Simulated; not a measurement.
Valence configurations of Rn IV. All-electron calculation, Dirac Kohn-Sham, PBE, spin-unpolarised, spherical densities, point nucleus; open shells are shared between the two j in proportion to 2j + 1. Program: a radial shooting solver on a logarithmic mesh with Libxc functionals. Energies are relative to [Hg] 6p3; eigenvalues in eV.

valence	E (eV)	e(4f5/2)	e(4f7/2)	e(5d3/2)	e(5d5/2)	e(6p1/2)
[Hg] 6p3	0.000	-251.22	-244.17	-79.796	-75.331	-38.103
[Xe] 4f12 5d10 6s2 6p5	466.80	-298.07	-290.66	-95.850	-90.651	-42.791
[Xe] 4f13 5d10 6s2 6p4	222.76	-274.37	-267.14	-87.747	-82.916	-40.466
[Xe] 4f14 5d10 6s1.5 6p3.5	7.986	-252.09	-245.05	-80.578	-76.102	-38.533
[Xe] 4f13.5 5d10 6s2 6p3.5	108.75	-262.72	-255.59	-83.752	-79.104	-39.290
[Xe] 4f14 5d9 6s2 6p4	43.976	-258.61	-251.56	-85.132	-80.513	-40.121
[Xe] 4f14 5d10 6s1 6p4	16.022	-252.95	-245.91	-81.351	-76.864	-38.956
[Xe] 4f14 5d9 6s1 6p5	60.749	-260.30	-253.25	-86.631	-81.990	-40.932
[Xe] 4f14 5d9.5 6s2 6p3.5	21.553	-254.91	-247.86	-82.473	-77.931	-39.121
[Xe] 4f13 5d9 6s2 6p5	272.45	-281.91	-274.67	-93.128	-88.143	-42.438

NIST lists [Hg] 6p3 as the ground configuration; this level of theory agrees among the configurations tried. The energies are those of spherical spin-averaged densities, not of single terms.

Timing: 10 timed runs behind this took 0.18 s of wall time each, on one thread (processor not recorded).
